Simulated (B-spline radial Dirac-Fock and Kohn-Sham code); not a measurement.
# Fm²³⁺: scattering cross sections and density moments

System: fermium as Fm²³⁺, configuration [Xe] 4f14 5d9.

Level of theory: relativistic Hartree-Fock (Dirac-Fock) wave functions, averaged over the configuration; a B-spline atomic structure program.

```
Sum of ⟨r⟩                          : 23.32 bohr
Sum of ⟨r²⟩                         : 11.63 bohr²
Sum of ⟨1/r⟩                        : 899.81 per bohr
Langevin diamagnetic susceptibility : -9.21 × 10⁻⁶ cm³/mol
Lamb shielding (α²/3)Σ⟨1/r⟩         : 15970 ppm
```

Coherent scattering is the Thomson cross section weighted by f₀², without anomalous dispersion; incoherent scattering is Klein-Nishina weighted by S. The Lamb formula is the non-relativistic shielding expression. Electron correlation is left out. A dash stands where the photon energy is too low for the impulse approximation behind that column.

```tsv
hν (keV)	coherent (b)	incoherent (b)	incoherent per electron (b)
1	3916	–	–
2	3833	–	–
17.4793	1422	13.83	0.180
20	1227	15.44	0.201
30	739.9	20.22	0.263
100	121.7	29.21	0.379
200	37.18	27.69	0.360
1000	1.883	15.98	0.208
```

Incoherent scattering overtakes coherent scattering between 200 and 1000 keV.

Values without a named source are computed, but for edge energies of neutral atoms, which are taken from tables.
